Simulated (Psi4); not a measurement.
Cl$_{4}$OW (SMILES [O]=[W]([Cl])([Cl])([Cl])[Cl]), singlet, at a GFN2-xTB geometry (such geometries of metal compounds can be far from the true shape) (core potentials on W).

Input for Psi4:
```
memory 2 GB

molecule {
0 1
W     0.16461245   -0.05051104   -0.09004072
O     1.58033747   -0.48492377   -0.86442259
Cl    0.48222147   -0.52046481    2.10349082
Cl   -1.21233975    0.74450032   -1.70412629
Cl   -1.15304426   -1.89345041   -0.11588472
Cl    0.42292598    2.11748592    0.51524926
}

set {
  basis def2-tzvpd
}

energy('svwn')
print_variables()
```

Task: What does this run give for the dipole moment, total energy, number of basis functions, nuclear repulsion energy?

Result: 
```yaml
dipole_moment: 0.64 D
total_energy: -1978.7616 Eh
number_of_basis_functions: 267
nuclear_repulsion_energy: 617.6353 Eh
```
